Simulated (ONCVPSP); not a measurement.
# LDA (Perdew-Zunger) ONCV dataset for dysprosium (Dy), scalar-relativistic all-electron reference.

| Item | Value |
| --- | --- |
| Element | dysprosium |
| Generator | ONCVPSP 4.0.1 |
| Type | optimised norm-conserving Vanderbilt (ONCV) |
| Functional | LDA (Perdew-Zunger) |
| Relativity | scalar-relativistic |
| Frozen core | [Kr] 4d10 |
| Valence charge | 20 |
| Reference configuration | 4f9 5s2 5p6 5d1 6s2 |
| Partial waves | 5s+6s: rc 2.35 bohr, ncon 3, nbas 8, qcut 4.7 1/bohr, 2 projectors; 5p: rc 1.90 bohr, ncon 4, nbas 9, qcut 9.1 1/bohr, 1 projector; 5d: rc 0.60 bohr, ncon 3, nbas 6, qcut 15.7 1/bohr, 3 projectors, debl 3.2 Ha; 4f: rc 1.10 bohr, ncon 4, nbas 9, qcut 13.5 1/bohr, 2 projectors, debl 3.4 Ha |
| Local potential | polynomial inside 0.45 bohr (lpopt 5, dvloc0 3 Ha) |
| Core correction | none |

All-electron outer shells of the reference configuration (LDA (Perdew-Zunger), scalar-relativistic, ld1.x):

```json
{"shell": "4d", "level (eV)": "-159.92", "outermost node (bohr)": "0.26", "outermost maximum (bohr)": "0.53"}
{"shell": "5s", "level (eV)": "-52.95", "outermost node (bohr)": "0.63", "outermost maximum (bohr)": "1.14"}
{"shell": "5p", "level (eV)": "-28.62", "outermost node (bohr)": "0.67", "outermost maximum (bohr)": "1.30"}
{"shell": "4f", "level (eV)": "-9.39", "outermost node (bohr)": "–", "outermost maximum (bohr)": "0.53"}
{"shell": "6s", "level (eV)": "-4.41", "outermost node (bohr)": "1.54", "outermost maximum (bohr)": "3.23"}
{"shell": "5d", "level (eV)": "-2.48", "outermost node (bohr)": "0.76", "outermost maximum (bohr)": "1.94"}
```

(1) Is a potential produced?

Answers

(1) No. ONCVPSP 4.0.1 stopped with "oncvpsp: lschvkbb ERROR 3 2 100": the bound-state solver with the separable projectors failed. The 5d radius of 0.60 bohr lies inside the outermost node of the all-electron wave at 0.76 bohr.

Cost: the ONCVPSP run behind this lasted 2.3 s of wall time on one thread (processor not recorded).
